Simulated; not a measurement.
Results of a calculation; reference values are marked as such.
Species: Cf. Configuration: [Rn] 5f10 7s2 (the NIST ground configuration). Code: a radial shooting solver on a logarithmic mesh with Libxc functionals. Model: scalar-relativistic Kohn-Sham, PBEsol, spin-polarised, spherical densities, point nucleus; open shells are filled with parallel spins first (spin-orbit coupling, left out, can overturn this in heavy ions).

Normalised radial functions P(r) = r R(r), r in bohr:

r           6p up  7s down  5f down
0.001416   0.0048   0.0282   0.0000
0.001981   0.0081   0.0330   0.0000
0.002772   0.0136   0.0373   0.0000
0.003879   0.0227   0.0399   0.0000
0.005428   0.0370   0.0391   0.0000
0.007656   0.0594   0.0321   0.0001
0.01071    0.0903   0.0167   0.0002
0.01499    0.1280  -0.0078   0.0008
0.02098    0.1624  -0.0371   0.0026
0.02936    0.1694  -0.0578   0.0079
0.04108    0.1133  -0.0490   0.0228
0.05795   -0.0293   0.0035   0.0610
0.08109   -0.1928   0.0687   0.1416
0.1135    -0.2153   0.0708   0.2793
0.1588     0.0240  -0.0297   0.4410
0.2222     0.3082  -0.1140   0.5017
0.3134     0.1693  -0.0108   0.2837
0.4386    -0.3304   0.1526  -0.2225
0.6137    -0.4242   0.0674  -0.7553
0.8588     0.1967  -0.1922  -0.9751
1.202      0.8232  -0.2213  -0.8377
1.695      0.8540   0.0876  -0.5475
2.372      0.4879   0.4336  -0.2984
3.319      0.1669   0.5666  -0.1410
4.645      0.0322   0.4546  -0.0584
6.5        0.0029   0.2284  -0.0193
9.169      0.0001   0.0666  -0.0045
12.83      0.0000   0.0103  -0.0007
17.95      0.0000   0.0007  -0.0001

6p up: eigenvalue -24.845 eV, 4 radial nodes at r = 0.0547, 0.155, 0.353, 0.788 bohr, <r> = 1.65 bohr, 90 % of the charge inside 2.40 bohr. 7s down: eigenvalue -3.906 eV, 6 radial nodes at r = 0.0136, 0.0569, 0.147, 0.319, 0.671, 1.57 bohr, <r> = 3.96 bohr, 90 % of the charge inside 5.88 bohr. 5f down: eigenvalue -2.864 eV, 1 radial node at r = 0.384 bohr, <r> = 1.23 bohr, 90 % of the charge inside 2.03 bohr.

The calculation behind this took 0.42 s (wall time) on one thread (processor not recorded).
